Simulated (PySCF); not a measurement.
CH4N (SMILES C[NH]), doublet, geometry from GFN2-xTB.

Here is a job for PySCF.
```python
from pyscf import gto, scf, dft

mol = gto.Mole()
mol.atom = '''
    C     0.05090308    0.60657921    0.04088531
    N     0.00214245   -0.78641762    0.06273665
    H    -0.95624751    1.05804230    0.01396982
    H    -0.49330169   -1.14841740   -0.75166274
    H     0.58554129    0.96413175    0.92219723
    H     0.54359232    0.99169139   -0.86897269
'''
mol.basis = 'def2-sv(p)'
mol.spin = 1
mol.verbose = 4
mol.symmetry = True
mol.build()

mf = dft.UKS(mol)
mf.xc = 'camb3lyp'
mf.kernel()
mf.analyze()
```

### Question
Predict the nuclear repulsion energy from PySCF with CAMB3LYP/def2-SV(P).

### Answer
36.7289 Eh

### Question
What <S^2> does CAMB3LYP/def2-SV(P) give?

### Answer
0.754

### Question
Give the total energy at the level CAMB3LYP/def2-SV(P).

### Answer
-95.0505 Eh

### Question
What dipole moment does CAMB3LYP/def2-SV(P) give?

### Answer
1.99 D

These values belong to the state on which the SCF converged, which isn't shown to be the lowest.
